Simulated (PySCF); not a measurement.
[Pb(CCH)2]2+ at several levels of theory

Computed with PySCF 2.14.0 (density fitting, no spin-orbit coupling) at the geometry relaxed with BP86:

```xyz
7
[Pb(CCH)2]2+ (singlet)
Pb    0.0000    0.0000    0.0000
C     0.0000    0.0000    1.9975
C     0.0000    0.0000    3.2338
H     0.0000    0.0000    4.3343
C     0.0000    0.0000   -1.9975
C     0.0000    0.0000   -3.2338
H     0.0000    0.0000   -4.3343
```

| level | basis | state | HOMO (eV) | gap (eV) | charge on Pb1 (e) | dipole about the centre of mass (D) | largest force component (eV/Å) |
| --- | --- | --- | --- | --- | --- | --- | --- |
| BP86 | Pb def2-SVP with ECP60, C def2-SVP, H def2-SVP | singlet | -18.04 | 3.26 | 1.10 | 0.00 | 0.00 |
| PBE | the same | singlet | -17.94 | 3.30 | 1.09 | 0.00 | 0.07 |
| PBE0 | the same | singlet | -19.04 | 5.13 | 1.22 | 0.00 | 1.11 |
| revPBE | the same | singlet | -17.87 | 3.30 | 1.11 | 0.00 | 0.14 |
| BP86 | Pb def2-TZVP with ECP60, C def2-TZVP, H def2-TZVP | singlet | -17.94 | 3.25 | 2.00 | 0.00 | 0.75 |
| BP86 | Pb x2c-SVPall, C x2c-SVPall, H x2c-SVPall | singlet | -18.02 | 3.29 | 1.23 | 0.00 | 0.35 |

Charges are Mulliken's, which hang on the basis. The relaxation used the grid (50, 194), these runs (75, 302) or, all-electron (x2c bases, spin-free X2C Hamiltonian), (99, 590).

Problem. What does TPSS with Pb def2-SVP with ECP60, C def2-SVP, H def2-SVP give here?

Solution. state singlet, HOMO (eV) -17.91, gap (eV) 3.40, charge on Pb1 (e) 1.17, dipole about the centre of mass (D) 0.00, largest force component (eV/Å) 0.41. Time: 5.5 s on 2 threads of Arm Neoverse V1, on a shared host, from an already converged density.

In the first row's basis the gap widens with exact exchange: 3.3 to 3.4 eV for BP86, PBE, revPBE, TPSS (none); 5.1 eV for PBE0 (a fixed share).
